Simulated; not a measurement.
Reactions of `CC[Si](N)(O)F`.

Program: an electronic-structure code. Geometries: PBE0-D4/def2-TZVP. ΔE: electronic, gas phase. CBS: MP2 limit from def2 TZ/QZ plus the TZ coupled-cluster correction, frozen cores. This one scheme is used for every species. DFT in def2-TZVPP. B3LYP here is the variant with VWN-RPA as its local correlation; programs differ in this. For Ge outer-core shells are correlated without core-valence functions, which leaves a few kJ/mol of doubt a bond. Scalar relativity is left out up to krypton. One conformer a species, not always the lowest.

| reaction | B3LYP-D4 (kcal/mol) | PBE0-D4 (kcal/mol) |
| --- | --- | --- |
| `CC[Si](N)(O)F` + `[NH2][Ge][F]` → `N[Si](O)(F)F` + `C[CH2][Ge][NH2]` | -1.6 | -2.3 |
| `CC[Si](N)(O)F` → `CCN` + `O[Si]F` | 65.6 | 69.2 |
| `CC[Si](N)(O)F` + H₂O → `N[Si](O)(O)F` + `CC` | -28.6 | -26.9 |
| `CC[Si](N)(O)F` → `CC[Si]N` + `OF` | 199.5 | 201.7 |

Task: Give the CCSD(T)/CBS values in the same order. (An estimate is asked.)

Result: Computed: -5.1, 68.9, -27.9, 206.5 kcal/mol.

Largest T1 diagnostic: 0.015, for `O[Si]F`.

Wall-clock times of runs on species here: PBE0-D4/def2-TZVP vibrational analysis (10 runs), 0.8 s to 4.2 min each. They ran on 2 to 4 threads of AMD EPYC 7R13 or Intel Xeon 6975P-C (where recorded). Some shared hosts; development build.
